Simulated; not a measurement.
Geometry optimisation, DFT LDA, scalar-relativistic, plane waves, PAW.

The input (input.yaml):

```yaml
crystal:
  lattice:
    - [5.32, 0.0, 0.0]
    - [-3.99, 6.910883, 0.0]
    - [0.0, 0.0, 4.93696]
  atoms:
    - { symbol: Zn, position: [0.0, 0.0, 0.0] }
    - { symbol: Zn, position: [0.1666667, 0.2222222, 0.5] }
    - { symbol: Zn, position: [0.0, 0.3333333, 0.0] }
    - { symbol: Zn, position: [0.1666667, 0.5555556, 0.5] }
    - { symbol: Zn, position: [0.0, 0.6666667, 0.0] }
    - { symbol: Zn, position: [0.1666667, 0.8888889, 0.5] }
    - { symbol: Zn, position: [0.5, 0.0, 0.0] }
    - { symbol: Zn, position: [0.6666667, 0.2222222, 0.5] }
    - { symbol: Zn, position: [0.5, 0.3333333, 0.0] }
    - { symbol: Zn, position: [0.6666667, 0.5555556, 0.5] }
    - { symbol: Zn, position: [0.5, 0.6666667, 0.0] }
    - { symbol: Zn, position: [0.6666667, 0.8888889, 0.5] }
    - { symbol: Li, position: [0.3464525, 0.1235184, 0.7523115] }
basis:
  ecutwfc: 420.0
kpoints:
  mp_grid: { grid: [4, 3, 3] }
hamiltonian:
  xc: lda
scf:
  occupations: { method: fermi_dirac, width: 0.1 }
  lower_state_search: "off"
relax:
  f_tol: 0.03
  max_steps: 60
  adjacent_minimum: "off"
```

Command:

```bash
$ dft run input.yaml --threads 4 --pin off --max-ram 10240MiB --backend cpu --events-out ev --progress --plain --runs-dir out
```

Problem. Where does it end, and by what steps?

Solution. It converged. Limits of this set-up: coarse k mesh, a small cell, in which the defect meets its images, a typed lattice constant that wasn't relaxed here. After 18 steps the energy has fallen by 3.594 eV; Zn7 moved furthest, 1.43 Å. Parted: Zn3–Zn7 (2.66 → 4.21 Å), Zn6–Zn8 (2.66 → 4.21 Å). Joined: Zn1–Zn8 (3.94 → 2.85 Å), Zn2–Zn7 (3.94 → 2.85 Å), Zn3–Zn6 (4.75 → 2.80 Å), Zn3–Zn10 (3.94 → 2.57 Å), Zn3–Li13 (3.25 → 2.53 Å), Zn4–Zn9 (3.94 → 2.79 Å).

```
step  energy less start (eV)  largest force component (eV/Å)  accepted
   0                  0.0000                           2.508       yes
   1                 -0.9524                           1.726       yes
   2                 -2.1179                           0.533       yes
   3                 -2.5079                           0.185       yes
   4                 -2.6551                           0.118       yes
   5                 -2.7489                           0.109       yes
   6                 -2.8032                           0.134       yes
   7                 -2.8813                           0.088       yes
   8                 -2.9533                           0.106       yes
   9                 -3.0078                           0.148       yes
  10                 -3.0642                           0.101       yes
  11                 -3.1038                           0.204       yes
  12                 -3.1775                           0.194       yes
  13                 -3.2414                           0.103       yes
  14                 -3.3380                           0.222       yes
  15                 -3.4472                           0.224       yes
  16                 -3.5476                           0.116       yes
  17                 -3.5901                           0.053       yes
  18                 -3.5937                           0.009       yes
```

```xyz
13
Lattice="5.3200 0.0000 0.0000 -3.9900 6.9109 0.0000 0.0000 0.0000 4.9370" Properties=species:S:1:pos:R:3
Zn -0.262 0.138 -0.173
Zn 0.062 1.410 2.644
Zn -1.595 2.985 -0.834
Zn -0.862 3.917 1.775
Zn -3.331 4.545 0.695
Zn -2.598 5.475 3.305
Zn 1.866 -0.224 1.162
Zn 3.253 1.774 1.310
Zn 0.873 2.324 0.285
Zn 1.464 3.384 2.939
Zn -0.334 5.074 -0.471
Zn 0.255 6.138 2.184
Li 2.560 0.774 3.705
```

Whether the end is a true minimum wasn't checked by a vibrational analysis.

Time of the run: 100 s on 4 threads of Intel(R) Xeon(R) Platinum 8488C (Sapphire Rapids) (shared host), peak memory 0.82 GiB.
